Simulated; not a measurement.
Interaction energy ladder

The pair of Cu⁺ (SMILES [Cu+], atom 1) and CS₂ (SMILES S=C=S, atoms 2–4), both closed shells, in one local arrangement (a lower one may exist), relaxed at PBE0-D4/def2-TZVP:

```xyz
4
angstrom
Cu -0.2408 0.2147 -2.1609
S 1.0236 -0.9155 1.6023
C 0.1152 -0.1028 0.6988
S -0.8980 0.8037 -0.1402
```

Program: an electronic-structure code. Basis: def2-TZVPPD, with def2-QZVPPD for the basis limit. Cores are frozen in the correlated methods. The 3s and 3p shells of Cu and Zn are frozen; filled d shells are correlated. B3LYP uses VWN-RPA correlation. Extrapolation: Hartree–Fock as exp(−7.88 √X), correlation as X^−2.97. Interaction energies count from these two fragments, frozen as in the pair, with the counterpoise correction; negative means bound.

Task: What is the interaction energy by CCSD(T) at an estimated basis limit (MP2 extrapolated from triple and quadruple zeta, plus CCSD(T) − MP2 in triple zeta)? (An estimate is asked for; the value comes from the calculation.)

Result: By the calculation: -160.2 kJ/mol. Hartree–Fock alone gives -84.6 kJ/mol at the basis limit. It counts from the two fragments frozen as in the pair.

The same quantity by other methods in triple zeta, and each one's difference from that estimate:
| method | E_int (kJ/mol) | difference |
| --- | --- | --- |
| PBE-D4 | -209.9 | -49.7 |
| revPBE-D4 | -195.6 | -35.4 |
| BLYP-D4 | -206.2 | -46.0 |
| r2SCAN-D4 | -203.4 | -43.1 |
| B97M-V | -195.5 | -35.3 |
| PBE0-D4 | -178.0 | -17.8 |
| B3LYP-D4 | -182.4 | -22.2 |
| HSE06-D4 | -177.4 | -17.2 |
| wB97X-V | -166.4 | -6.2 |
| wB97M-V | -166.9 | -6.7 |
| B2PLYP | -163.8 | -3.5 |
| HF | -83.3 | 77.0 |
| MP2 | -150.6 | 9.7 |
| CCSD | -132.1 | 28.2 |
| CCSD(T) | -140.2 | 20.1 |
Differences are method less estimate.

Task: Which atoms make the shortest contact between the fragments?

Result: Cu1 and S4, 2.20 Å apart.

Energy to bend the free fragments (PBE0-D4 minima) into their shapes in the pair, CCSD(T)/def2-TZVPPD: CS₂ 7.6 kJ/mol. This must be added to the interaction energy to get the binding energy from relaxed fragments.

Basis-set superposition shift (counterpoise-corrected less uncorrected): CCSD(T) 6.8; MP2 6.3; HF 1.3; PBE0-D4 1.5; wB97M-V 1.3 kJ/mol.

No T1 diagnostic of these runs exceeds 0.022.

For scale, one of the runs: CCSD(T)/def2-TZVPPD, 206 basis functions, launched by `dft run in.yaml --threads 4 --pin off --events-out ev --progress --plain --max-ram 9574MiB`. Hardware: 4 CPU threads of an Arm Neoverse V2, shared host. Wall time 17 s; peak host memory 1.7 GiB.
